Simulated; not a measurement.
Calculated with an electronic-structure code (gas phase, PBE0-D4/def2-TZVP geometries, no zero-point term in ΔE). CCSD(T)/CBS is the MP2 limit (def2-TZVPP, def2-QZVPP) plus CCSD(T) − MP2 in def2-TZVPP, frozen cores. DFT in def2-TZVPP. B3LYP here is the variant with VWN-RPA as its local correlation; programs differ in this. Each species was taken in one conformer, which may not be the lowest.

Consider the cleavage of the B–Al bond: `[SiH3][NH][AlH][BH]Cl` + `OCS` → `SCOBCl` + `[AlH2][NH][SiH3]`.

| level | ΔE (kJ/mol) | difference from CCSD(T)/CBS |
| --- | --- | --- |
| B3LYP-D4 | -181.9 | -7.5 |
| ωB97X-V | -178.1 | -3.7 |
| ωB97M-V | -182.0 | -7.6 |
| r2SCAN | -180.8 | -6.4 |
| PBE0 | -171.2 | 3.2 |
| B3LYP | -183.1 | -8.7 |
| HF/def2-TZVPP | -190.3 | -15.9 |
| MP2/def2-TZVPP | -186.3 | -11.9 |
| SCS-MP2/def2-TZVPP | -185.7 | -11.3 |
| CCSD(T)/def2-TZVPP | -179.1 | -4.7 |
| CCSD(T)/CBS | -174.4 | 0 |

Largest T1 diagnostic among the species: 0.013.

In def2-TZVPP, CCSD(T) changes the Hartree–Fock value by +11.2 kJ/mol (the triples alone add +0.1 kJ/mol) and MP2 changes it by +4.0 kJ/mol.

CCSD(T)/CBS has its own doubt, a few kJ/mol and more with outer-core shells, so smaller differences from it don't rank the levels.

Wall-clock times of runs on species here (7 to 11 atoms): PBE0-D4/def2-TZVPP single point (4 runs), 1.2 to 3.6 s each; PBE0-D4/def2-TZVP vibrational analysis (3 runs), 35 s to 2.7 min each. They ran on 2 to 4 threads of various Arm Neoverse and Intel Xeon processors. The hosts were shared with other jobs. The program was a development build.
